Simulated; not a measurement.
A search over several starts for the lowest SCF solution of C2H6SZn⁺, that is ZnMe(SMe) with one electron fewer at the given spin, in a small basis.

```yaml
crystal:
  periodic: [false, false, false]
  atoms:
    - {symbol: Zn, position_ang: [0.325219, -0.750074, 0.368615]}
    - {symbol: C, position_ang: [0.329604, -0.770334, 2.308818]}
    - {symbol: H, position_ang: [-0.701212, -0.699052, 2.711606]}
    - {symbol: H, position_ang: [0.918633, 0.076598, 2.715927]}
    - {symbol: H, position_ang: [0.779542, -1.711696, 2.686680]}
    - {symbol: S, position_ang: [0.336305, -0.766859, -1.825727]}
    - {symbol: C, position_ang: [-0.385067, 0.897350, -2.163632]}
    - {symbol: H, position_ang: [-1.413637, 1.001394, -1.765529]}
    - {symbol: H, position_ang: [-0.435243, 1.003324, -3.264911]}
    - {symbol: H, position_ang: [0.245858, 1.719359, -1.771856]}
basis:
  gaussian: {orbitals: def2-SVP}
total_charge: 1
magnetization: {spin_polarized: true, initial_magnetization: 1}
hamiltonian: {xc: pbe0, dispersion: d4}
output: {orbitals: {seedname: orbitals}}
```

```sh
$ dft run in.yaml --threads 4 --pin off --events-out ev --progress --plain --max-ram 3916MiB
```

It prints (some lines left out):

```
Functional definition: PBE0
1064 factors; integrals over basis functions are off by at most 1.1e-3 eV
mean field evaluation 1: about -61379.3189 eV, gradient 5.5e1 eV
mean field evaluation 2: about -61345.3408 eV, gradient 8.3e1 eV
mean field evaluation 4: about -61393.7260 eV, gradient 5.5e0 eV
mean field evaluation 8: about -61394.0719 eV, gradient 9.3e-1 eV
mean field evaluation 16: about -61394.0760 eV, gradient 6.2e-4 eV
mean field evaluation 32: about -61394.0554 eV, gradient 1.1e0 eV
mean field -61394.07599430 eV, -2256.1906783911 hartree, gradient 2.0e-5 eV, S^2 0.754107; 3 other end points of the search recorded, 0 dependent functions left out
reference -61394.07602774 eV, -2256.1906796199 hartree; 32, 31 occupied and 75, 76 virtual orbitals, 1064 factors
Total energy: -61394.20591371 eV, -2256.1954528415 hartree
```

It took 4.4 s on 4 threads of Arm Neoverse V1 on a shared host.
